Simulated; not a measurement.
Program: an electronic-structure code.

input.yaml

```yaml
crystal:
  periodic: [false, false, false]
  atoms:
    - { symbol: B, position_ang: [0.0, 0.0, 0.0] }
    - { symbol: F, position_ang: [0.0, 0.0, 1.67] }
    - { symbol: H, position_ang: [1.0305, 0.0, -0.595] }
    - { symbol: F, position_ang: [-1.1431, 0.0, -0.66] }
    - { symbol: S, position_ang: [0.0915, -2.0763, 0.6906] }
    - { symbol: H, position_ang: [-0.666, -2.8867, -0.1635] }
    - { symbol: H, position_ang: [0.047, -1.0665, 1.6601] }
basis:
  gaussian: { orbitals: def2-SVP }
hamiltonian:
  xc: pbe0
neb:
  order_check: false
  images: 5
  f_tol: 0.05
  max_iterations: 8
  final_atoms:
    - { symbol: B, position_ang: [0.0, 0.0, 0.0] }
    - { symbol: F, position_ang: [0.0, 0.0, 1.67] }
    - { symbol: H, position_ang: [1.0305, 0.0, -0.595] }
    - { symbol: F, position_ang: [-1.1431, 0.0, -0.66] }
    - { symbol: S, position_ang: [0.0915, -2.0763, 0.6906] }
    - { symbol: H, position_ang: [-0.666, -2.8867, -0.1635] }
    - { symbol: H, position_ang: [0.047, -1.0665, 1.6601] }
  initial_path: idpp
  relax_end_points: true
```

Launched with:

```bash
$ dft run input.yaml --threads 1 --pin off --max-ram 2048MiB --backend cpu --events-out ev --progress --plain --runs-dir out
```

Question: What happens when this is run?

Answer: The program refused the input.

```
Error: invalid value for `basis.gaussian`: such a run doesn't read neb.relax_end_points; remove what it names
```

The PBE0/def2-SVP path search behind this (7 atoms in its input) lasted 0.02 s of wall time on one thread of Intel Xeon 6975P-C (Granite Rapids). The host was shared, and the program was a development build.
